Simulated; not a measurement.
The numbers below are computed, except where a source is named.
Rb III, configuration [Ar] 3d10 4s2 4p5. Level of theory: scalar-relativistic Kohn-Sham, exchange-only PBE, spin-polarised, spherical densities, finite nucleus; open shells are filled with parallel spins first (spin-orbit coupling, left out, can overturn this in heavy ions); Fermi nuclear charge, rms radius 4.2036 fm (a radial shooting solver on a logarithmic mesh with Libxc functionals).

Radial electron density D(r) = 4 pi r^2 rho(r):

| r (bohr) | D(r) (e/bohr) | spin D(r) |
|---|---|---|
| 0.001817 | 1.585 | -0.0000102 |
| 0.002423 | 2.639 | -0.0000162 |
| 0.003232 | 4.328 | -0.0000242 |
| 0.00431 | 6.957 | -0.0000322 |
| 0.005749 | 10.89 | -0.0000308 |
| 0.007668 | 16.45 | 0.0000101 |
| 0.01023 | 23.72 | 0.000176 |
| 0.01353 | 31.90 | 0.000666 |
| 0.01805 | 39.99 | 0.00201 |
| 0.02407 | 45.31 | 0.00530 |
| 0.03211 | 45.65 | 0.0124 |
| 0.04282 | 41.58 | 0.0259 |
| 0.05711 | 38.28 | 0.0463 |
| 0.07617 | 42.14 | 0.0666 |
| 0.1016 | 51.83 | 0.0679 |
| 0.1355 | 55.06 | 0.0342 |
| 0.1807 | 44.15 | -0.00442 |
| 0.2411 | 32.36 | 0.0330 |
| 0.3215 | 34.78 | 0.144 |
| 0.4288 | 39.16 | 0.151 |
| 0.5719 | 28.85 | 0.0147 |
| 0.7628 | 13.66 | 0.0730 |
| 1.017 | 7.201 | 0.481 |
| 1.346 | 6.106 | 0.785 |
| 1.795 | 3.958 | 0.599 |
| 2.395 | 1.419 | 0.223 |
| 3.194 | 0.2596 | 0.0388 |
| 4.26 | 0.02035 | 0.00264 |
| 5.682 | 0.0005106 | 0.0000473 |

D(r) has 3 maxima, at r = 0.0282, 0.126, 0.412 bohr, and minima at 0.0580, 0.263 bohr, inside which lie 2.05, 11.04 electrons.

Time and hardware: the calculation behind this took 0.24 s of wall time on one thread (processor not recorded).
